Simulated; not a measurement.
A made-up structure of C2H4Si2, singlet:

```csv
atom,x (Å),y (Å),z (Å)
C1,-0.3530,2.5281,-0.0432
Si2,-0.6311,0.8891,0.3556
Si3,0.6305,-0.8892,-0.3564
C4,0.3531,-2.5281,0.0433
H5,-0.9976,3.3157,0.3350
H6,0.4601,2.8634,-0.6784
H7,2.0106,-0.7069,-0.6366
H8,-0.4597,-2.8633,0.6790
```

It is relaxed with PBE-D4/def2-SVP and then PBE0-D4/def2-TZVP. Atoms count as bonded within 1.22 times the sum of their covalent radii (H–H: 0.88 Å). The end point is not checked to be a true minimum.

Task: Does its bonding change? (Judge from chemistry; the calculation decides.)

Result: By the calculation: Yes. Formed: C1–Si3, Si2–C4; broken: none.

Where it ends: The first stage lowers the energy by 4.74 eV in 23 steps. It ends as C₂H₄Si₂ (C1=[Si]2C[SiH]12):
C1  (-0.077, 1.514, -0.223)
Si2  (-1.278, 0.249, 0.754)
Si3  (0.971, 0.021, -0.240)
C4  (-0.313, -1.117, 0.043)
H5  (0.238, 2.431, 0.275)
H6  (-0.539, 1.739, -1.183)
H7  (2.415, -0.037, 0.149)
H8  (-0.404, -2.191, 0.122)
(Å)

For scale, one of the runs: PBE0-D4/def2-TZVP relaxation, 160 basis functions, launched by `dft run in.yaml --threads 2 --pin off --events-out ev --progress --plain --max-ram 4352MiB`. Hardware: 2 CPU threads of an Arm Neoverse V2, shared host. Wall time about 31 s.
